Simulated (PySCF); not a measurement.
# Computed spin Hamiltonian

Species: C₃H₅F₂O₂Si (doublet state).
Geometry (GFN2-xTB, Å), atoms numbered from 1 in this order:
```xyz
13
C3H5F2O2Si angstrom
F      3.5216    0.4241    0.1135
C      2.2376    0.2372    0.4341
F      2.0658    0.7410    1.6726
O      1.9905   -1.1149    0.3999
C      0.8152   -1.5580    0.8301
C     -0.4018   -1.0511    0.8588
O     -0.7510    0.0176    0.0858
Si    -2.2113    0.6320   -0.3211
H      1.6001    0.8136   -0.2604
H     -1.1977   -1.5552    1.3845
H     -2.9904    0.9120    0.8844
H     -1.7469    1.8188   -1.0209
H     -2.9361   -0.3167   -1.1652
```

The hyperfine couplings belong to this conformer and change with its torsions.

Identity: `FC(F)O/[C]=C\O[SiH3]` [radical].

Method used: PySCF, UKS B3LYP, pcH-1 on C F H O Si, non-relativistic, mean-field spin-orbit, GIAO. The structure is a single GFN2-xTB conformer in the gas phase; no vibrational or solvent corrections. A GFN2-xTB geometry isn't a minimum of the functional, and hyperfine couplings can be far from their values at a DFT geometry. The frame is twisted about the C5–C6 bond at this geometry (dihedral O4–C5–C6–O7 = 17°); couplings at other torsion angles weren't computed. The SCF solution wasn't tested for stability.

```
g1, g2, g3                      : 2.00203, 2.00251, 2.00319
g_iso                           : 2.00258
Form of g                       : rhombic: the two nearest values differ by 41 % of g3 − g1
⟨S²⟩                            : 0.7559 (exact 0.7500)
HOMO–LUMO gap, α and β orbitals : 6.19, 3.74 eV
```

Hyperfine couplings atom by atom, in MHz; T1 to T3 are the principal values of the dipolar part:

| atom | isotope | a_iso | of which spin–orbit | T1 | T2 | T3 | Mulliken spin population |
| --- | --- | --- | --- | --- | --- | --- | --- |
| F1 | 19F | -4.0 | 0.0 | -7.7 | -6.3 | 14.0 | 0.00 |
| C2 | 13C | 16.5 | 0.0 | -4.7 | -3.7 | 8.5 | 0.02 |
| F3 | 19F | 5.4 | 0.1 | -7.7 | -3.4 | 11.1 | 0.00 |
| O4 | 17O | -100.8 | 0.0 | -37.6 | 18.0 | 19.6 | 0.07 |
| C5 | 13C | 493.1 | -0.1 | -72.5 | -54.8 | 127.3 | 0.89 |
| C6 | 13C | 106.7 | 0.0 | -13.5 | -3.7 | 17.2 | -0.04 |
| O7 | 17O | -54.5 | 0.0 | -16.7 | 6.5 | 10.2 | 0.03 |
| Si8 | 29Si | -3.9 | 0.0 | -3.7 | 1.7 | 2.0 | 0.01 |
| H9 | 1H | 14.5 | 0.0 | -3.7 | -1.7 | 5.4 | 0.01 |
| H10 | 1H | 17.7 | 0.0 | -9.5 | -3.1 | 12.6 | 0.01 |
| H11 | 1H | 2.2 | 0.0 | -0.9 | -0.6 | 1.5 | 0.00 |
| H12 | 1H | 2.6 | 0.0 | -1.0 | -0.6 | 1.6 | 0.00 |
| H13 | 1H | -1.3 | 0.0 | -0.9 | -0.8 | 1.7 | 0.00 |

Largest spin populations (Mulliken): C5 (+0.89) and O4 (+0.07). No atom but C5 exceeds +0.15.

Axes: g2 points within 11° of the C5–C6 bond.

Under fast tumbling the dipolar parts average out, and these isotropic splittings remain: 1 × 1H (H10, I = 1/2, 2 lines) with 0.63 mT, 1 × 1H (H9, I = 1/2, 2 lines) with 0.52 mT and 3 × 1H (H11/H12/H13, I = 1/2, 4 lines) with 0.04 mT.

Class means assume fast exchange of nuclei equivalent by connectivity; if that motion is slow, each nucleus keeps its own coupling.

The 13C coupling of C5 (493.1 MHz) shows only in satellite lines or after enrichment, since that isotope makes up about 1.07 % of natural carbon.

The 17O coupling of O4 (-100.8 MHz) shows only in satellite lines or after enrichment, since that isotope makes up about 0.038 % of natural oxygen.

On one thread, Arm Neoverse N1 (aarch64), shared host with 32 logical CPUs at a one-minute load of 19, this took 2.0 min wall (grids of density and orbitals included) and 0.93 GiB of memory at its peak.
